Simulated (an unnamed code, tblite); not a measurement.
Cost and result up the ladder for Sn₉AsH₁₆⁺, a doped cluster cut from the lattice of tin (As on a surface site) (26 atoms). Charge 1, multiplicity 1. Geometry: r2SCAN-D4/def2-SVP.

```
atom    x (Å)    y (Å)    z (Å)
 Sn1  -1.0169  -2.6154   0.1306
 Sn2  -0.7277   1.0893  -2.4837
 Sn3   2.8015  -0.1534   0.0891
 As4  -0.8721   1.3758   1.8642
 Sn5   1.7738  -2.7475   0.3574
 Sn6   2.0709   1.0629  -2.3284
 Sn7  -1.8542  -1.4699  -2.2872
 Sn8  -1.9757  -1.0179   2.2254
 Sn9  -1.6935   2.6187  -0.3403
Sn10   1.7701   1.4072   2.1778
 H11  -1.7536  -4.1438   0.4049
 H12  -1.2853   1.9291  -3.8758
 H13   4.5009  -0.1108   0.3418
 H14  -1.4034   2.2210   3.0018
 H15   2.3782  -3.7049  -0.9280
 H16   2.2262  -3.4201   1.8660
 H17   2.6758   0.1143  -3.6198
 H18   2.6933   2.6561  -2.4141
 H19  -1.2544  -2.4269  -3.5749
 H20  -3.5632  -1.3821  -2.3539
 H21  -3.6412  -0.6180   2.2237
 H22  -1.4480  -1.3880   3.8124
 H23  -3.3880   2.6530  -0.0919
 H24  -1.0204   4.1768  -0.1100
 H25   1.9226   0.8040   3.7736
 H26   2.0843   3.0907   2.1393
```

The unnamed code on 2 threads of AMD EPYC 7R13 on a shared host and a share (18 GiB) of an NVIDIA H100 80GB HBM3; xTB runs through tblite. Times are rough, summed over both states, and most runs start from the orbitals of an earlier one. PBE0-D4/def2-TZVP serves as the yardstick here, not as an exact answer. The other state is a triplet.

In the def2 sets Sn takes a core potential; there is no spin–orbit coupling. The xTB rows come from tblite. Single mean-field runs in def2-TZVP are fitted with def2-universal-jkfit. HOMO above LUMO, or a gap near zero within one spin, warns that the state may not be the lowest or that an electron is smeared out.

xTB has no spin-polarisation term.

| level | functions | wall time | vertical triplet (eV) | difference from PBE0-D4/def2-TZVP (eV) | remarks |
| --- | --- | --- | --- | --- | --- |
| GFN1-xTB | 122 | – | 2.65 | -1.59 | – |
| GFN2-xTB | 106 | – | 2.09 | -2.16 | – |
| PBE-D4/def2-TZVP (with forces) | 594 | 29 s | 3.76 | -0.49 | gap within one spin near zero (triplet) |
| PBE0-D4/def2-TZVP | 594 | 37 s | 4.24 | 0.00 | – |
